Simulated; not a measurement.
Trial structure: Al(Et)3 (intended: SMILES C[CH2][Al]([CH2]C)[CH2]C), positions of Al1 and C16 exchanged; pre-relaxed with GFN2-xTB. The geometry shown is the pre-relaxed one.

```xyz
22

Al    -0.4828     1.3700     1.7732
C     -0.5405     0.7240    -0.9064
C     -0.3562    -0.0465    -2.2097
H     -0.4253     1.7971    -1.1087
H     -1.5753     0.5917    -0.5541
H     -0.5315    -1.1097    -2.0655
H      0.6501     0.0884    -2.5980
H     -1.0591     0.3126    -2.9592
C      0.3728    -1.1307     0.6146
C     -1.0112    -1.5864     1.0496
H      1.0693    -1.2911     1.4450
H      0.7202    -1.7462    -0.2200
H     -1.7049    -1.6259     0.2137
H     -1.4120    -0.8718     1.7890
H     -0.9778    -2.5692     1.5151
C      0.4170     0.3681     0.2508
C      1.8667     0.7218    -0.1173
H      0.0272     1.3566     3.2393
H     -1.7498     2.2119     1.4607
H      2.2580     0.0569    -0.8890
H      2.5115     0.6311     0.7572
H      1.9334     1.7469    -0.4801
```
Charge 0, spin multiplicity 1.

Q: Where does a relaxation with PBE/def2-SVP, restricted take it?

A: After 12 energy evaluations the energy has fallen by 5.95 kcal/mol and it keeps the bonding that the shown geometry already has, which is not the intended one, SMILES CC[C](C)([AlH2])CC. The end point (C1): minimum.

Final geometry:
```xyz
22

Al    -0.3827     1.3459     1.8113
C     -0.5771     0.6826    -1.0309
C     -0.2518    -0.0845    -2.3217
H     -0.5312     1.7743    -1.2454
H     -1.6432     0.4957    -0.7697
H     -0.3608    -1.1817    -2.1958
H      0.7834     0.1062    -2.6715
H     -0.9349     0.2177    -3.1416
C      0.2880    -1.0993     0.6319
C     -1.0772    -1.5680     1.1486
H      1.0460    -1.2548     1.4323
H      0.6134    -1.7625    -0.2047
H     -1.8666    -1.5126     0.3720
H     -1.4334    -0.9471     2.0113
H     -1.0478    -2.6102     1.5256
C      0.3280     0.3886     0.1968
C      1.7877     0.8078    -0.0719
H      0.3741     1.1393     3.2173
H     -1.6655     2.3160     1.7478
H      2.2630     0.1815    -0.8619
H      2.4239     0.7019     0.8332
H      1.8647     1.8629    -0.4132
```

Another start of this set ends 15.4 kcal/mol lower at this level (the intended structure, SMILES C[CH2][Al]([CH2]C)[CH2]C; C1). The multiplicity was held at 1; other spin states were not compared, and one may lie lower. Bonds are judged by distance (1.2 times the sum of covalent radii, 1.32 for bridging hydrogen, 1.5 where pieces are held stiffly; atoms across a flat four-ring of two O, N, S or halogen bridges, and doubly bridged s-block atoms, are not joined).
